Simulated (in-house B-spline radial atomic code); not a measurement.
Ionisation energies with and without relativity, with size and susceptibility from the Dirac run. Dirac energy differences include first-order Breit, QED and recoil terms. NIST's values go from ground level to ground level; the uncertainty of those that are theory runs from under 0.1 % in few-electron ions to several per cent in heavy many-electron ones. Computed with a B-spline radial code for spherical atoms: non-relativistic Hartree-Fock and Dirac-Hartree-Fock, averages of the configuration (point nuclei without relativity, finite nuclei with it).

For ions that NIST doesn't list, the configuration is carried over from the isoelectronic series.

Some pairs differ by more than the removed electron.

```csv
ion,configuration,configuration after,ionisation non-relativistic (eV),ionisation Dirac Breit and QED (eV),tabulated value (eV),tabulated kind,radius at density 0.001 (bohr),diamagnetic susceptibility (10⁻⁶ cm³/mol)
Cr,[Ar] 3d5 4s1,[Ar] 3d5,5.552,5.630,6.76651,measured,4.451,-31.336
Ni,[Ar] 3d8 4s2,[Ar] 3d9,?,?,?,measured,?,?
Tc,[Kr] 4d5 5s2,[Kr] 4d5 5s1,6.136,6.392,7.11938,measured,4.846,-48.727
Cd,[Kr] 4d10 5s2,[Kr] 4d10 5s1,6.926,7.342,8.99382,measured,4.499,-41.462
Pr,[Xe] 4f3 6s2,[Xe] 4f3 6s1,?,?,?,semi-empirical,?,?
Eu,[Xe] 4f7 6s2,[Xe] 4f7 6s1,?,?,?,measured,?,?
Lu,[Xe] 4f14 5d1 6s2,[Xe] 4f14 6s2,5.633,4.356,5.425871,measured,5.158,-60.695
Po,[Xe] 4f14 5d10 6s2 6p4,[Xe] 4f14 5d10 6s2 6p3,8.532,8.576,8.41807,measured,4.748,-60.791
No,[Rn] 5f14 7s2,[Rn] 5f14 7s1,4.475,5.467,6.62621,measured,5.073,-70.2
Og,[Rn] 5f14 6d10 7s2 7p6,[Rn] 5f14 6d10 7s2 7p5,10.155,11.470,-,-,4.864,-78.268
```

(1) Fill in the row of Ni.

(2) Fill in the row of Pr.

(3) Fill in the row of Eu.

## Answers

(1) ionisation non-relativistic (eV): 6.115; ionisation Dirac Breit and QED (eV): 6.618; tabulated value (eV): 7.639878; radius at density 0.001 (bohr): 4.435; diamagnetic susceptibility (10⁻⁶ cm³/mol): -29.496.

(2) ionisation non-relativistic (eV): 4.307; ionisation Dirac Breit and QED (eV): 4.499; tabulated value (eV): 5.4702; radius at density 0.001 (bohr): 5.459; diamagnetic susceptibility (10⁻⁶ cm³/mol): -76.266.

(3) ionisation non-relativistic (eV): 4.496; ionisation Dirac Breit and QED (eV): 4.741; tabulated value (eV): 5.670385; radius at density 0.001 (bohr): 5.345; diamagnetic susceptibility (10⁻⁶ cm³/mol): -69.867.

Run times: 40 timed runs behind this took 0.05 to 3.4 s of wall time each (median 0.82 s), on one thread (processor not recorded).
